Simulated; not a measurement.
Isomers of CH9NOSi2, relaxed with PBE0-D4/def2-TZVP; electronic energies, one conformer each and not always the lowest. Functionals use def2-TZVPP; CBS adds triple-zeta CCSD(T) − MP2 to the MP2 limit of def2-TZVPP and def2-QZVPP.

(1) Order them by energy at frozen-core CCSD(T)/CBS, lowest first. (An estimate is asked.)
A. `C[SiH](N)O[SiH3]`
B. `CN([SiH3])[SiH2]O`
C. `CO[SiH](N)[SiH3]`

(2) How do ωB97M-V, MP2/CBS(def2), B3LYP-D4, HF/CBS(def2) place them (kJ/mol, against `C[SiH](N)O[SiH3]`)? (Estimate.)

Results:

(1) A (0.0 kJ/mol), B (143.7 kJ/mol), C (218.2 kJ/mol).

(2) The program gave:
```json
{"isomer": "`CO[SiH](N)[SiH3]`", "ωB97M-V": "218.2", "MP2/CBS(def2)": "231.9", "B3LYP-D4": "209.1", "HF/CBS(def2)": "235.2"}
{"isomer": "`CN([SiH3])[SiH2]O`", "ωB97M-V": "144.5", "MP2/CBS(def2)": "145.9", "B3LYP-D4": "142.8", "HF/CBS(def2)": "155.9"}
```

B3LYP here is the variant with VWN-RPA as its local correlation; programs differ in this.

Wall times of runs on species here (14 atoms): PBE0-D4/def2-TZVPP single point (3 runs), 1.9 to 10 s each; PBE0-D4/def2-TZVP relaxation (3 runs), 40 s to 1.9 min each. They ran on one NVIDIA H100 GPU, with 2 threads of AMD EPYC 7R13. The hosts and some GPUs were shared with other jobs. The program was a development build.
